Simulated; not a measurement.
Reactions of CH$_{3}$FOSi (`CO[Si]F`).

Calculated with an electronic-structure code (gas phase, PBE0-D4/def2-TZVP geometries, no zero-point term in ΔE). CBS: MP2 limit from def2 TZ/QZ plus the TZ coupled-cluster correction, frozen cores. This one scheme is used for every species. Triplets are unrestricted, without spin–orbit coupling. def2 core potentials past Kr. For Au outer-core shells are correlated without core-valence functions, which leaves a few kJ/mol of doubt a bond. One conformer a species, not always the lowest.

Task: Order these by ΔE at CCSD(T)/CBS, lowest first. (An estimate is asked.)
A. `CO[Si]F` → `[CH2]` (triplet) + `O[Si]F`
B. `CO[Si]F` + `OBCl` → `CO[Si]Cl` + `OBF`
C. `CO[Si]F` + `[SH][Au]` → `C[S][Au]` + `O[Si]F`
D. `CO[Si]F` + `NC[SiH3]` → `F[SiH]` + `COC(N)[SiH3]`
E. `CO[Si]F` + `CC(O)F` → `CO[Si]C` + `OC(F)F`
F. `CO[Si]F` + CH₃OH → `CO[Si]OC` + H–F
G. `CO[Si]F` + H₂O → `CO[Si]O` + H–F

Result: C (-9.4 kcal/mol), B (-3.2 kcal/mol), G (+9.7 kcal/mol), F (+11.7 kcal/mol), E (+49.1 kcal/mol), D (+57.6 kcal/mol), A (+91.2 kcal/mol).

Largest T1 diagnostic: 0.025, for `[SH][Au]`, so its coupled-cluster energy is less sure.

Wall-clock times of runs on species here (2 to 14 atoms): PBE0-D4/def2-TZVP relaxation (19 runs), 0.76 to 64 s each; PBE0-D4/def2-TZVP vibrational analysis (18 runs), 0.8 s to 3.9 min each. They ran on 2 to 4 threads of various AMD EPYC, Arm Neoverse and Intel Xeon processors (where recorded). Some hosts were shared, so the times are rough. The program was a development build.
